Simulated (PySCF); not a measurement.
## Ionisation energy of Hs¹⁰³⁺ by level of theory

Hs¹⁰³⁺ [He] 2s2 2p1 (2P) → Hs¹⁰⁴⁺ [He] 2s2 (1S), as a difference of total energies. Computed with PySCF 2.14 in an uncontracted even-tempered set (17 s from 110 bohr⁻², ratio 2.2; 14 p from 140 bohr⁻², ratio 2.2; 5 d from 500 bohr⁻², ratio 2.4; 5 f from 740 bohr⁻², ratio 2.4; 4 g from 1100 bohr⁻², ratio 2.4), with scalar relativity by spin-free X2C-1e. Correlated levels: nothing frozen; virtual orbitals above 40 to 60 times the deepest correlated orbital energy dropped. The calculations carry no spin-orbit coupling.

| method | ionisation energy (eV) |
| --- | --- |
| UHF | 41208.7 |
| LDA | 41190.1 |
| PBE | 41212.8 |
| PBE0 | 41212.0 |
| r2SCAN | 41219.1 |
| BP86 | 41217.4 |
| MN15 | 41194.0 |
| MP2 (all electrons) | 41209.3 |
| SCS-MP2 (all electrons) | 41209.2 |

A first-order spin-orbit estimate (lowest level to lowest level, LS coupling) adds 5084.5 eV.

For this ion Breit and QED terms and the two-electron picture change, all absent here, outweigh the differences among the correlated methods.

First order in ζ underestimates the shift of j = l − 1/2 levels at high Z.

For comparison: 48100 ± 500 eV (theoretical estimate listed by NIST; NIST Atomic Spectra Database, ionization energies).
